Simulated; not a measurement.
Values are calculated unless marked as measured or tabulated.
All-electron atom: the einsteinium ion Es81+ in [Ne] 3s2 3p5 5d1 (not the ground configuration). Level of theory: scalar-relativistic Kohn-Sham, BLYP, spin-unpolarised, spherical densities, point nucleus (a radial shooting solver on a logarithmic mesh with Libxc functionals).

Normalised radial functions P(r) = r R(r), r in bohr:

```
   r/bohr * 2p (the largest magnitude, 4.3, reaches the edge; | marks zero)
0.0007354 *
 0.001071 |*
 0.001547 |*
 0.002254 | *
 0.003256 |   *
 0.004743 |      *
 0.006853 |           *
 0.009901 |                   *
  0.01442 |                              *
  0.02083 |                                           *
  0.03035 |                                                     *
  0.04384 |                                                      *
  0.06386 |                                         *
  0.09226 |                    *
   0.1333 |     *
   0.1942 |*
   0.2805 *
   0.4086 *
   0.5903 *
   0.8597 *
    1.242 *
```

2p: eigenvalue -29039 eV, 0 radial nodes, <r> = 0.0482 bohr, 90 % of the charge inside 0.0789 bohr.

Time and hardware: the calculation behind this needed 0.1 s on one thread (processor not recorded).
